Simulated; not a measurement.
Reactions of CH4ClFGeO (`[OH][GeH]([F])[CH2]Cl`).

Computed with an electronic-structure code on PBE0-D4/def2-TZVP structures; ΔE is electronic, products minus reactants. CBS: MP2 limit from def2 TZ/QZ plus the TZ coupled-cluster correction, frozen cores. This one scheme is used for every species. DFT in def2-TZVPP. B3LYP here is the variant with VWN-RPA as its local correlation; programs differ in this. For Br, Ge outer-core shells are correlated without core-valence functions, which leaves a few kJ/mol of doubt a bond. Scalar relativity is left out up to krypton. Each species was taken in one conformer, which may not be the lowest.

```
                                                               reaction  CCSD(T)/CBS(def2) (kcal/mol)
         `[OH][GeH]([F])[CH2]Cl` + HCl → `[OH][GeH]([Cl])[CH2]Cl` + H–F                             ?
           `[OH][GeH]([F])[CH2]Cl` + H₂O → `[OH][GeH]([OH])[F]` + `CCl`                         -14.3
   `[OH][GeH]([F])[CH2]Cl` + `C=CCO` → `[OH][GeH]([OH])[F]` + `C=CCCCl`                         -28.3
               `[OH][GeH]([F])[CH2]Cl` + H₂ → `[OH][GeH2][CH2]Cl` + H–F                             ?
`[OH][GeH]([F])[CH2]Cl` + `[SiH3]S` → `[OH][GeH]([F])[S][SiH3]` + `CCl`                             ?
             `[OH][GeH]([F])[CH2]Cl` + H₂ → `[CH3][GeH]([OH])[F]` + HCl                         -25.4
                `[OH][GeH]([F])[CH2]Cl` + H₂ → `[F][GeH2][CH2]Cl` + H₂O                           6.2
       `[OH][GeH]([F])[CH2]Cl` + `CC=N` → `CC(=N)CCl` + `[OH][GeH2][F]`                           1.4
           `[OH][GeH]([F])[CH2]Cl` + NH₃ → `N[CH2][GeH]([OH])[F]` + HCl                           3.6
              `[OH][GeH]([F])[CH2]Cl` + HBr → `ClCBr` + `[OH][GeH2][F]`                          13.3
```

Q: Fill in the missing values. (An estimate is asked.)

A: Computed: `[OH][GeH]([F])[CH2]Cl` + HCl → `[OH][GeH]([Cl])[CH2]Cl` + H–F: -3.1 kcal/mol; `[OH][GeH]([F])[CH2]Cl` + H₂ → `[OH][GeH2][CH2]Cl` + H–F: +12.3 kcal/mol; `[OH][GeH]([F])[CH2]Cl` + `[SiH3]S` → `[OH][GeH]([F])[S][SiH3]` + `CCl`: -17.8 kcal/mol.

Largest T1 diagnostic: 0.012, for `[OH][GeH]([F])[S][SiH3]`.

Wall times of runs on species here (2 to 12 atoms): PBE0-D4/def2-TZVPP single point (22 runs), 0.05 to 5 s each on 2 to 4 threads; PBE0-D4/def2-TZVP relaxation (22 runs), 0.15 to 79 s each on 2 to 4 threads; PBE0-D4/def2-TZVP vibrational analysis (16 runs), 0.15 s to 2.8 min each on 2 to 4 threads; CCSD(T)/def2-TZVPP single point (22 runs), 0.1 s to 5.7 min each on 2 to 4 threads, plus one NVIDIA H100 GPU for one of the runs. They ran on various AMD EPYC and Arm Neoverse processors (where recorded). Some hosts and some GPUs were shared with other jobs. The program was a development build.
